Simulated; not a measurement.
**Molecular dynamics of F₃H₃NOTa**

The input (input.yaml):

```yaml
crystal:
  periodic: [false, false, false]
  atoms:
    - { symbol: Ta, position_ang: [-0.021279, 0.106984, 0.084059] }
    - { symbol: "N", position_ang: [1.929453, -0.097283, 0.028347] }
    - { symbol: H, position_ang: [2.514699, -0.092467, 0.844071] }
    - { symbol: H, position_ang: [2.457896, -0.179895, -0.821314] }
    - { symbol: F, position_ang: [0.2041, 0.310717, 1.953656] }
    - { symbol: F, position_ang: [0.075095, 0.115374, -1.807468] }
    - { symbol: F, position_ang: [-0.897144, 1.770166, 0.027967] }
    - { symbol: O, position_ang: [-1.054623, -1.434898, 0.200806] }
    - { symbol: H, position_ang: [-1.299497, -2.342099, 0.265877] }
basis:
  gaussian: { orbitals: def2-SVP }
hamiltonian:
  xc: hf
md:
  timestep: 0.25
  n_steps: 250
  ensemble: nve
  temperature: 50.0
  initial_velocities: maxwell_boltzmann
  seed: 323568
  masses: [{ species: H, mass: 2.014 }]
```

Launched with:

```bash
$ dft run input.yaml --threads 2 --pin off --max-ram 3072MiB --backend cpu --events-out ev --progress --plain --runs-dir out
```

It starts from a relaxed structure.

Output, in part (one step line in 9, the closing report, with atoms numbered from 0):

```
md step     0: t =     0.00 fs  T =    50.0 K  F+E_penalty+E_count = -13216.80314335 eV  E_kin = 0.045241 eV  conserved = -13216.75790235 eV  (43 SCF iters)
md step     9: t =     2.25 fs  T =    42.3 K  F+E_penalty+E_count = -13216.79611470 eV  E_kin = 0.038240 eV  conserved = -13216.75787519 eV  (40 SCF iters)
md step    18: t =     4.50 fs  T =    40.7 K  F+E_penalty+E_count = -13216.79468716 eV  E_kin = 0.036797 eV  conserved = -13216.75789038 eV  (40 SCF iters)
md step    27: t =     6.75 fs  T =    34.0 K  F+E_penalty+E_count = -13216.78869567 eV  E_kin = 0.030807 eV  conserved = -13216.75788910 eV  (40 SCF iters)
md step    36: t =     9.00 fs  T =    23.9 K  F+E_penalty+E_count = -13216.77951223 eV  E_kin = 0.021639 eV  conserved = -13216.75787344 eV  (40 SCF iters)
md step    45: t =    11.25 fs  T =    24.0 K  F+E_penalty+E_count = -13216.77957714 eV  E_kin = 0.021682 eV  conserved = -13216.75789517 eV  (40 SCF iters)
md step    54: t =    13.50 fs  T =    16.7 K  F+E_penalty+E_count = -13216.77301589 eV  E_kin = 0.015141 eV  conserved = -13216.75787476 eV  (40 SCF iters)
md step    63: t =    15.75 fs  T =    18.0 K  F+E_penalty+E_count = -13216.77413740 eV  E_kin = 0.016251 eV  conserved = -13216.75788605 eV  (40 SCF iters)
md step    72: t =    18.00 fs  T =    19.6 K  F+E_penalty+E_count = -13216.77558968 eV  E_kin = 0.017703 eV  conserved = -13216.75788631 eV  (39 SCF iters)
md step    81: t =    20.25 fs  T =    20.0 K  F+E_penalty+E_count = -13216.77598034 eV  E_kin = 0.018100 eV  conserved = -13216.75788011 eV  (40 SCF iters)
md step    90: t =    22.50 fs  T =    24.3 K  F+E_penalty+E_count = -13216.77991988 eV  E_kin = 0.022029 eV  conserved = -13216.75789057 eV  (40 SCF iters)
md step    99: t =    24.75 fs  T =    23.7 K  F+E_penalty+E_count = -13216.77936773 eV  E_kin = 0.021485 eV  conserved = -13216.75788318 eV  (40 SCF iters)
md step   108: t =    27.00 fs  T =    22.8 K  F+E_penalty+E_count = -13216.77848834 eV  E_kin = 0.020601 eV  conserved = -13216.75788751 eV  (40 SCF iters)
md step   117: t =    29.25 fs  T =    19.2 K  F+E_penalty+E_count = -13216.77525417 eV  E_kin = 0.017370 eV  conserved = -13216.75788382 eV  (40 SCF iters)
md step   126: t =    31.50 fs  T =    15.6 K  F+E_penalty+E_count = -13216.77198597 eV  E_kin = 0.014100 eV  conserved = -13216.75788607 eV  (40 SCF iters)
md step   135: t =    33.75 fs  T =    11.2 K  F+E_penalty+E_count = -13216.76799117 eV  E_kin = 0.010111 eV  conserved = -13216.75788038 eV  (40 SCF iters)
md step   144: t =    36.00 fs  T =    11.5 K  F+E_penalty+E_count = -13216.76829992 eV  E_kin = 0.010416 eV  conserved = -13216.75788416 eV  (40 SCF iters)
md step   153: t =    38.25 fs  T =    13.2 K  F+E_penalty+E_count = -13216.76981501 eV  E_kin = 0.011931 eV  conserved = -13216.75788380 eV  (40 SCF iters)
md step   162: t =    40.50 fs  T =    17.0 K  F+E_penalty+E_count = -13216.77329291 eV  E_kin = 0.015414 eV  conserved = -13216.75787929 eV  (40 SCF iters)
md step   171: t =    42.75 fs  T =    25.6 K  F+E_penalty+E_count = -13216.78110010 eV  E_kin = 0.023208 eV  conserved = -13216.75789202 eV  (40 SCF iters)
md step   180: t =    45.00 fs  T =    28.4 K  F+E_penalty+E_count = -13216.78358265 eV  E_kin = 0.025704 eV  conserved = -13216.75787890 eV  (40 SCF iters)
md step   189: t =    47.25 fs  T =    35.1 K  F+E_penalty+E_count = -13216.78963831 eV  E_kin = 0.031747 eV  conserved = -13216.75789156 eV  (41 SCF iters)
md step   198: t =    49.50 fs  T =    35.4 K  F+E_penalty+E_count = -13216.78995376 eV  E_kin = 0.032068 eV  conserved = -13216.75788591 eV  (41 SCF iters)
md step   207: t =    51.75 fs  T =    34.0 K  F+E_penalty+E_count = -13216.78860387 eV  E_kin = 0.030722 eV  conserved = -13216.75788167 eV  (40 SCF iters)
md step   216: t =    54.00 fs  T =    34.3 K  F+E_penalty+E_count = -13216.78891732 eV  E_kin = 0.031024 eV  conserved = -13216.75789325 eV  (40 SCF iters)
md step   225: t =    56.25 fs  T =    27.8 K  F+E_penalty+E_count = -13216.78300690 eV  E_kin = 0.025131 eV  conserved = -13216.75787581 eV  (40 SCF iters)
md step   234: t =    58.50 fs  T =    28.1 K  F+E_penalty+E_count = -13216.78327390 eV  E_kin = 0.025382 eV  conserved = -13216.75789154 eV  (40 SCF iters)
md step   243: t =    60.75 fs  T =    23.9 K  F+E_penalty+E_count = -13216.77948944 eV  E_kin = 0.021610 eV  conserved = -13216.75787929 eV  (40 SCF iters)
md step   250: t =    62.50 fs  T =    23.7 K  F+E_penalty+E_count = -13216.77935302 eV  E_kin = 0.021475 eV  conserved = -13216.75787837 eV  (68 SCF iters)
Total energy: -13216.77935302 eV, -485.7076825686 hartree
Atom 0 at    -0.021745     0.109406     0.084873 Å, force    -0.269298     0.454056     0.595198 eV/Å
Atom 1 at     1.915349    -0.108258     0.022024 Å, force     0.458623    -0.166532    -0.433432 eV/Å
Atom 2 at     2.512250    -0.165727     0.824597 Å, force     0.034585     0.065245     0.118048 eV/Å
Atom 3 at     2.427871    -0.224026    -0.842680 Å, force    -0.185199     0.073925     0.318128 eV/Å
Atom 4 at     0.222341     0.316611     1.978564 Å, force    -0.131386    -0.096039    -0.716436 eV/Å
Atom 5 at     0.089565     0.103169    -1.805003 Å, force    -0.034077     0.063454     0.017428 eV/Å
Atom 6 at    -0.921362     1.774432     0.021812 Å, force     0.200392    -0.302391     0.014737 eV/Å
Atom 7 at    -1.044931    -1.434051     0.182299 Å, force    -0.209275    -0.615519     0.110334 eV/Å
Atom 8 at    -1.284163    -2.353392     0.224461 Å, force     0.135635     0.523801    -0.024004 eV/Å
Dipole moment:     0.322303    -0.770745    -0.011496 e Å
```

The run went to its last step. The conserved energy stayed within 0.0034 meV per atom of its start (net change 0.0027 meV per atom), so the integration is sound. Over the second half the temperature averaged 0.49 of the 50 K drawn at the start: a run that starts near a minimum puts about half its kinetic energy into the potential. A run of 0.062 ps of so small a system gives no equilibrium averages.

The same pairs are bonded in the first frame and the last. Pairs count as bonded within 1.25 times the sum of covalent radii (0.12 Å more for H–H).

Last frame:

```xyz
9
Properties=species:S:1:pos:R:3
Ta -0.022 0.109 0.085
N 1.915 -0.108 0.022
H 2.512 -0.166 0.825
H 2.428 -0.224 -0.843
F 0.222 0.317 1.979
F 0.090 0.103 -1.805
F -0.921 1.774 0.022
O -1.045 -1.434 0.182
H -1.284 -2.353 0.225
```

The run took 7.5 min on 2 threads of Arm Neoverse V1 (shared host), peak memory 0.26 GiB.
